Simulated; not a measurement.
Someone proposes this structure and relaxes it. C2H8F2Si2 (intended: SMILES C[Si@@H](F)[SiH2]CF), positions of Si2 and C5 exchanged.

```xyz
14

C      2.4172    -0.1126     0.5242
Si    -2.4258     0.0869    -0.4568
F      1.0027     1.3373    -1.5557
Si    -0.8375    -0.7509     0.0526
C      0.8337     0.7288     0.0076
F     -2.3026     0.5654    -1.7470
H      2.3037    -0.5138     1.5522
H      3.2491     0.6209     0.5028
H      2.6388    -0.9445    -0.1754
H      0.5364     1.8302     0.9350
H     -0.9792    -1.2821     1.4162
H     -0.5415    -1.8517    -0.8760
H     -2.6361     0.9303     0.2324
H     -3.2589    -0.6441    -0.4120
```
Charge 0, spin multiplicity 1.

Question: Where does a relaxation with PBE-D3(BJ)/def2-TZVP, restricted as run take it?

Answer: After 19 energy evaluations the energy has fallen by 280.5 kcal/mol and it keeps the skeleton that the exchange made, an isomer of the intended structure, SMILES C[C@@H](F)[SiH2][SiH2]F. Against the start: Newly counted as bonds: C1–C5 (1.87 → 1.52 Å), F3–C5 (1.69 → 1.42 Å), C5–H10 (1.47 → 1.10 Å). The end point (C1): minimum.

Final geometry:
```xyz
14

C      2.2949    -0.0427     0.4408
Si    -2.5196     0.2129    -0.5728
F      0.9183     1.2228    -1.0527
Si    -0.4971    -0.7661     0.1214
C      0.9143     0.5326     0.1925
F     -2.4864     0.5317    -2.1646
H      2.3264    -0.5362     1.4239
H      3.0526     0.7550     0.4324
H      2.5584    -0.7851    -0.3254
H      0.6725     1.2876     0.9618
H     -0.6983    -1.3197     1.5028
H     -0.0982    -1.8871    -0.7880
H     -2.7637     1.5007     0.1501
H     -3.6742    -0.7062    -0.3221
```

Another start of this set ends 8.54 kcal/mol lower at this level (the intended structure, SMILES C[Si@@H](F)[SiH2]CF; C1). Bonds are judged by distance (1.2 times the sum of covalent radii, 1.32 for bridging hydrogen, 1.5 where pieces are held stiffly; atoms across a flat four-ring of two O, N, S or halogen bridges, and doubly bridged s-block atoms, are not joined).
